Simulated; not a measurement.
Po, configuration [Hg] 6p4. Method: scalar-relativistic Kohn-Sham, Slater X-alpha with alpha = 0.568, spin-polarised, spherical densities, point nucleus; open shells are filled with parallel spins first (spin-orbit coupling, left out, can overturn this in heavy ions); computed with a radial shooting solver on a logarithmic mesh with Libxc functionals.

Normalised radial functions P(r) = r R(r), r in bohr:

| r | 5d down | 6s down | 6p down |
|---|---|---|---|
| 0.001296 | 0.0000 | 0.0464 | 0.0014 |
| 0.002062 | 0.0001 | 0.0618 | 0.0030 |
| 0.003279 | 0.0003 | 0.0780 | 0.0064 |
| 0.005215 | 0.0011 | 0.0898 | 0.0133 |
| 0.008294 | 0.0037 | 0.0858 | 0.0264 |
| 0.01319 | 0.0119 | 0.0491 | 0.0488 |
| 0.02098 | 0.0366 | -0.0307 | 0.0784 |
| 0.03337 | 0.0998 | -0.1217 | 0.0957 |
| 0.05307 | 0.2242 | -0.1142 | 0.0549 |
| 0.0844 | 0.3590 | 0.0736 | -0.0659 |
| 0.1342 | 0.2667 | 0.1901 | -0.1287 |
| 0.2135 | -0.2328 | -0.1152 | 0.0583 |
| 0.3395 | -0.5274 | -0.2254 | 0.1789 |
| 0.54 | 0.1559 | 0.3200 | -0.1505 |
| 0.8588 | 0.9768 | 0.1941 | -0.2523 |
| 1.366 | 0.8476 | -0.6353 | 0.2676 |
| 2.172 | 0.3071 | -0.7394 | 0.6366 |
| 3.455 | 0.0456 | -0.2907 | 0.4957 |
| 5.495 | 0.0021 | -0.0423 | 0.2050 |
| 8.739 | 0.0000 | -0.0016 | 0.0421 |

5d down: eigenvalue -29.704 eV, 2 radial nodes at r = 0.177, 0.502 bohr, <r> = 1.19 bohr, 90 % of the charge inside 1.78 bohr. 6s down: eigenvalue -14.363 eV, 5 radial nodes at r = 0.0180, 0.0728, 0.187, 0.420, 0.960 bohr, <r> = 2.07 bohr, 90 % of the charge inside 3.02 bohr. 6p down: eigenvalue -3.334 eV, 4 radial nodes at r = 0.0672, 0.192, 0.455, 1.11 bohr, <r> = 2.99 bohr, 90 % of the charge inside 4.62 bohr.

Time and hardware: the run behind this took 0.42 s (wall time) on one thread (processor not recorded).
